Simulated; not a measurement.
Calculated with an electronic-structure code (gas phase, PBE0-D4/def2-TZVP geometries, no zero-point term in ΔE). CBS: MP2 limit from def2 TZ/QZ plus the TZ coupled-cluster correction, frozen cores. Each species was taken in one conformer, which may not be the lowest.

`BC[SiH2]CF` + `C=C([SiH3])S` → `BSC(=C)[SiH3]` + `C[SiH2]CF`  (ligand exchange at a B–C bond)

| species | CCSD(T)/CBS(def2) energy (Eh) |
| --- | --- |
| `BC[SiH2]CF` | -494.56245 |
| `C=C([SiH3])S` | -766.53644 |
| `BSC(=C)[SiH3]` | -791.94925 |
| `C[SiH2]CF` | -469.18360 |

Q: Work out ΔE.

A: ΔE = (-791.94925) + (-469.18360) − (-494.56245) − (-766.53644) = -0.03396 Eh = -89.2 kJ/mol.

Largest T1 diagnostic among the species: 0.014.

In def2-TZVPP, CCSD(T) changes the Hartree–Fock value by −9.4 kJ/mol (the triples alone add −3.1 kJ/mol) and MP2 changes it by −11.2 kJ/mol.

Wall-clock times of runs on species here: CCSD(T)/def2-TZVPP single point (4 runs), 1.9 to 8.8 min each. They ran on 2 to 4 threads of Arm Neoverse V1 or Arm Neoverse V2. Shared hosts; development build.
